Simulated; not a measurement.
Energy profile

The step: C₃H₉Al ([CH3][Al]([CH3])[CH3]) + Si₂NH₇ ([SiH3][NH][SiH3]) → C₂H₁₂AlNSi₂ ([CH3][Al]([CH3])[N]([SiH3])[SiH3]) + CH₄; bonds formed: C2–H5; dative contacts that become bonds: Al1–N6; bonds broken: Al1–C2, H5–N6 (atoms numbered as in the saddle structure below).

Al1  (-0.351, -0.830, 0.112)
C2  (1.636, -1.014, 0.877)
C3  (-0.532, -1.847, -1.550)
C4  (-1.647, -0.956, 1.573)
H5  (1.078, 0.228, 0.320)
N6  (0.238, 1.042, -0.213)
Si7  (0.662, 1.468, -1.853)
Si8  (-0.323, 2.258, 0.907)
H9  (2.519, -1.058, 0.234)
H10  (1.920, -0.620, 1.855)
H11  (1.356, -2.065, 1.054)
H12  (0.354, -1.802, -2.189)
H13  (-1.382, -1.499, -2.146)
H14  (-0.717, -2.904, -1.329)
H15  (-2.608, -0.509, 1.299)
H16  (-1.847, -2.006, 1.812)
H17  (-1.314, -0.473, 2.496)
H18  (1.685, 0.506, -2.337)
H19  (-0.521, 1.412, -2.750)
H20  (1.225, 2.843, -1.891)
H21  (0.338, 3.559, 0.619)
H22  (-1.795, 2.442, 0.815)
H23  (0.028, 1.824, 2.284)
(Å)

Electronic energies by CCSD(T) at an estimated basis limit (MP2 extrapolated from triple and quadruple zeta, plus CCSD(T) − MP2 in triple zeta), on PBE0-D4/def2-TZVP structures; C$_{3}$H$_{16}$AlNSi$_{2}$, singlet; no counterpoise correction. Computed with an electronic-structure code (basis: def2-TZVPP and def2-QZVPP); correlated methods freeze the cores. Extrapolation: Hartree–Fock as exp(−7.88 √X), correlation as X^−2.97.

Give the profile in kcal/mol, counted from the separated reactants. (To be estimated.)

The calculation gives:
```
                                                                                                                                                                                                                                       point  kcal/mol
separated: C$_{3}$H$_{9}$Al (linked as [CH3][Al]([CH3])[CH3]; Al1, C2, C3, C4, H9, H10, H11, H12, H13, H14, H15, H16, H17; singlet) + Si$_{2}$NH$_{7}$ (linked as [SiH3][NH][SiH3]; H5, N6, Si7, Si8, H18, H19, H20, H21, H22, H23; singlet)      0.00
                                                                                                                                                                                                                             start structure    -17.53
                                                                                                                                                                                                                                      saddle      3.88
                                                                                                                                                                                                                               end structure    -31.53
              separated: C$_{2}$H$_{12}$AlNSi$_{2}$ (linked as [CH3][Al]([CH3])[N]([SiH3])[SiH3]; Al1, C3, C4, N6, Si7, Si8, H12, H13, H14, H15, H16, H17, H18, H19, H20, H21, H22, H23; singlet) + CH$_{4}$ (C2, H5, H9, H10, H11; singlet)    -29.22
```

T1 diagnostic: at most 0.012. The start structure is not quite a true minimum (one mode of 35i cm⁻¹).

The step is the kind of exchange with an N–H group that builds nitride films in atomic layer and chemical vapour deposition. Here a small cluster stands in for the surface site.

For scale, one of the runs: CCSD(T)/def2-TZVPP, 474 basis functions, launched by `dft run in.yaml --threads 4 --pin off --events-out ev --progress --plain --max-ram 63488MiB --backend cuda --devices 0, --max-vram 37GiB`. Time: 28 s of wall clock on 4 CPU threads of an AMD EPYC 7R13 and a share of one NVIDIA H100; the host was shared. Peak host memory: 1.3 GiB.
